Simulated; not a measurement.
Isoelectronic series with 40 electrons, each ion in its NIST ground configuration. Method: Dirac Kohn-Sham, PBE, spin-unpolarised, spherical densities, point nucleus; open shells fill j = l - 1/2 first; computed with a radial shooting solver on a logarithmic mesh with Libxc functionals. Total energies (hartree) and orbital eigenvalues (eV):

ion    configuration  E (hartree)      4d3/2      4p3/2      4p1/2      4s1/2
Au39+       [Kr] 4d4  -18120.6171  -1817.328  -1996.302  -2123.620  -2235.642
Po44+       [Kr] 4d4  -20969.6465  -2250.375  -2449.353  -2627.785  -2754.515
Ac49+       [Kr] 4d4  -24089.5317  -2729.526  -2948.857  -3194.352  -3336.871
Pu54+       [Kr] 4d4  -27504.4432  -3255.363  -3495.438  -3828.264  -3987.885
Es59+       [Kr] 4d4  -31245.5615  -3828.526  -4089.775  -4535.839  -4714.183
Rf64+       [Kr] 4d4  -35354.3007  -4449.703  -4732.586  -5325.348  -5524.458
Mt69+       [Kr] 4d4  -39887.8141  -5119.603  -5424.603  -6207.972  -6430.504

Run times: 7 timed runs behind this took 0.11 to 0.12 s of wall time each (median 0.12 s), on one thread (processor not recorded).
